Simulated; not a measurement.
A structure relaxed at PBE0-D4/def2-SVP, charge 0, singlet:

```xyz
16

In    0.0354    0.0075   -0.0276
C     0.2772    1.0970    1.8306
C     1.7029    1.5528    2.1060
H    -0.1179    0.4621    2.6408
H    -0.4108    1.9569    1.7524
H     1.7558    2.1699    3.0191
H     2.3872    0.7017    2.2489
H     2.1106    2.1496    1.2757
C    -1.3155   -1.4083   -0.9596
C    -1.2585   -1.4166   -2.4804
H    -2.3303   -1.1956   -0.5848
H    -1.0348   -2.3913   -0.5424
H    -1.9019   -2.2087   -2.9000
H    -1.5973   -0.4609   -2.9105
H    -0.2361   -1.5852   -2.8519
Br    1.9340    0.5694   -1.6161
```

(1) Give its formula, name or SMILES and point group.

(2) Summarise the bond lengths by kind (pairs closer than 1.2 times the sum of covalent radii, bridged metal pairs left out).

## Answers

(1) InEt2Br (C4H10BrIn). Point group C2 (tolerance 0.1 Å).

(2) 2 × C–In 2.17 Å; 2 × C–C 1.52 Å; 1 × Br–In 2.54 Å; 10 × C–H 1.10 Å.

In the def2 sets In takes a core potential; there is no spin–orbit coupling.

Cost: the PBE0-D4/def2-SVP relaxation behind this (16 atoms in its input) took 1.7 min on 2 threads of AMD EPYC 7R13. Command: `dft run in.yaml --threads 2 --pin off --events-out ev --progress --plain --max-ram 22528MiB --backend cpu`. The host was shared, and the program was a development build.
